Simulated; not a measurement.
Coupled-cluster diagnostics for the cluster B2P2 (the lowest singlet isomer of a short search).

Geometry of the singlet (PBE0-D4/def2-TZVP):

```csv
atom,x (Å),y (Å),z (Å)
B1,0.8269,0.1185,-0.0646
B2,-0.8269,-0.1184,0.0648
P3,0.2017,-0.5856,1.5058
P4,-0.2017,0.5854,-1.5060
```

Correlated methods freeze 12 core orbitals. In CCSD on the charge 1 doublet the largest single amplitude is 0.23, so its Hartree–Fock determinant may place the open shell otherwise than the density functionals do. The geometry of the singlet was relaxed on an unsound state (restricted singlet, unstable towards broken spin symmetry). At PBE0-D4/def2-TZVP a broken-symmetry singlet of charge 0 lies 0.06 eV below the triplet, each at its own geometry. At PBE0-D4/def2-TZVP a broken-symmetry singlet of charge 0 lies 3.34 eV below the quintet, each at its own geometry. The structure comes from a short search, and lower isomers may exist.

Geometry of the charge 0 triplet (PBE0-D4/def2-TZVP):

```csv
atom,x (Å),y (Å),z (Å)
B1,-0.794,0.072,-0.288
B2,0.794,-0.072,0.288
P3,-0.553,-0.719,1.348
P4,0.553,0.719,-1.348
```

Geometry of the charge 0 quintet (PBE0-D4/def2-TZVP):

```tsv
atom	x (Å)	y (Å)	z (Å)
B1	-0.929	-0.446	-0.643
B2	0.960	0.643	0.373
P3	0.834	-1.031	-0.447
P4	-0.866	0.833	0.717
```

Problem. Estimate the CCSD(T) correlation energy, the shares of MP2 and (T), T1 and the reference's ⟨S²⟩ for: charge 0, singlet, own geometry in def2-TZVPP; charge 0, singlet, own geometry in def2-TZVPD; charge 0, triplet, own geometry in def2-TZVPP; charge 0, quintet, own geometry in def2-TZVPP; charge 1, doublet, vertical in def2-TZVPP; charge -1, doublet, vertical in def2-TZVPD; and the rough time on 4 threads of Arm Neoverse V2 on a shared host.

Solution. 
```tsv
state	basis	correlation (eV)	MP2 share (%)	(T) share (%)	T1	⟨S²⟩ (pure)	wall time	remarks
charge 0, singlet, own geometry	def2-TZVPP	-14.892	87.3	8.4	0.047	0.00 (0.00)	7 s	large T1 (0.047), restricted SCF unstable
charge 0, singlet, own geometry	def2-TZVPD	-14.833	87.2	8.5	0.048	0.00 (0.00)	10 s	large T1 (0.048), restricted SCF unstable
charge 0, triplet, own geometry	def2-TZVPP	-13.417	86.6	6.8	0.030	2.17 (2.00)	6 s	spin-contaminated (⟨S²⟩ 2.17)
charge 0, quintet, own geometry	def2-TZVPP	-12.913	86.2	7.3	0.041	6.09 (6.00)	7 s	–
charge 1, doublet, vertical	def2-TZVPP	-12.921	84.3	6.9	0.059	1.16 (0.75)	13 s	large T1 (0.059), spin-contaminated (⟨S²⟩ 1.16)
charge -1, doublet, vertical	def2-TZVPD	-14.395	88.7	7.1	0.026	0.84 (0.75)	23 s	spin-contaminated (⟨S²⟩ 0.84)
```
Customary marks for T1 are 0.02 (closed shells), 0.045 (open shells) and about 0.05 (3d metals). T1 exceeds 0.02 in 6 of 6 rows and 0.045 in 3; the higher it lies, the less the single-reference result can be trusted.
